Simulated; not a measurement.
C₄H₁₆Ga₂Sb₂⁺, that is (Me2Ga-mu-SbH2)2 with one electron fewer. Total charge 1; doublet. Geometry r2SCAN-D4/def2-SVP, that of the neutral singlet; atoms count from 1.

| atom | x (Å) | y (Å) | z (Å) |
| --- | --- | --- | --- |
| Ga1 | 0.1393 | -1.0975 | -0.8052 |
| C2 | 0.3208 | -0.5957 | -2.7085 |
| C3 | 0.1939 | -2.9472 | -0.1050 |
| Sb4 | -2.4976 | -0.1575 | 0.0274 |
| Ga5 | -0.1277 | 1.1807 | 0.6796 |
| C6 | -0.0063 | 2.7413 | -0.5275 |
| C7 | -0.4390 | 1.2723 | 2.6313 |
| Sb8 | 2.4471 | -0.1851 | 0.4887 |
| H9 | 1.3455 | -0.7973 | -3.0627 |
| H10 | -0.3722 | -1.2004 | -3.3164 |
| H11 | 0.0973 | 0.4667 | -2.8925 |
| H12 | -0.6507 | -3.5193 | -0.5221 |
| H13 | 1.1265 | -3.4513 | -0.4079 |
| H14 | 0.1191 | -2.9783 | 0.9925 |
| H15 | -2.4293 | -1.1843 | -1.3498 |
| H16 | -2.4018 | -1.4954 | 1.0942 |
| H17 | 0.7056 | 3.4735 | -0.1124 |
| H18 | -0.9880 | 3.2361 | -0.6150 |
| H19 | 0.3331 | 2.4719 | -1.5398 |
| H20 | -0.5152 | 0.2736 | 3.0872 |
| H21 | -1.3635 | 1.8308 | 2.8527 |
| H22 | 0.3999 | 1.8038 | 3.1092 |
| H23 | 2.4728 | 1.4849 | 0.8962 |
| H24 | 2.0905 | -0.6262 | 2.1059 |

In the def2 sets Sb takes a core potential; there is no spin–orbit coupling.

Question: Estimate the Mulliken populations from the PBE0/def2-SVP orbitals of the program.

Answer: 
```
atom  charge (e)  spin (α − β)
 Ga1        0.12          0.03
  C2       -0.31         -0.01
  C3       -0.31         -0.01
 Sb4        0.33          0.52
 Ga5        0.12          0.03
  C6       -0.31         -0.01
  C7       -0.31         -0.01
 Sb8        0.33          0.52
  H9        0.11          0.00
 H10        0.11          0.00
 H11        0.09          0.00
 H12        0.11          0.00
 H13        0.11          0.00
 H14        0.09          0.00
 H15        0.03         -0.02
 H16        0.02         -0.02
 H17        0.11          0.00
 H18        0.11          0.00
 H19        0.09          0.00
 H20        0.09          0.00
 H21        0.11          0.00
 H22        0.11          0.00
 H23        0.03         -0.02
 H24        0.02         -0.02
```
Mulliken values depend strongly on the basis.

Question: Where does the spin sit?

Answer: Summed by element: Ga 0.06, C -0.04, Sb 1.04, H -0.06, of 1 unpaired in all. Largest on single atoms: Sb8 0.52, Sb4 0.52, Ga1 0.03.

Question: And the Mayer bond orders between heavy atoms (over 0.3)?

Answer: Ga1–C2 1.06 (1.98 Å); Ga1–C3 1.05 (1.98 Å); Ga1–Sb4 0.42 (2.92 Å); Ga1–Sb8 0.48 (2.80 Å); Sb4–Ga5 0.48 (2.80 Å); Ga5–C6 1.06 (1.98 Å); Ga5–C7 1.05 (1.98 Å); Ga5–Sb8 0.42 (2.92 Å).
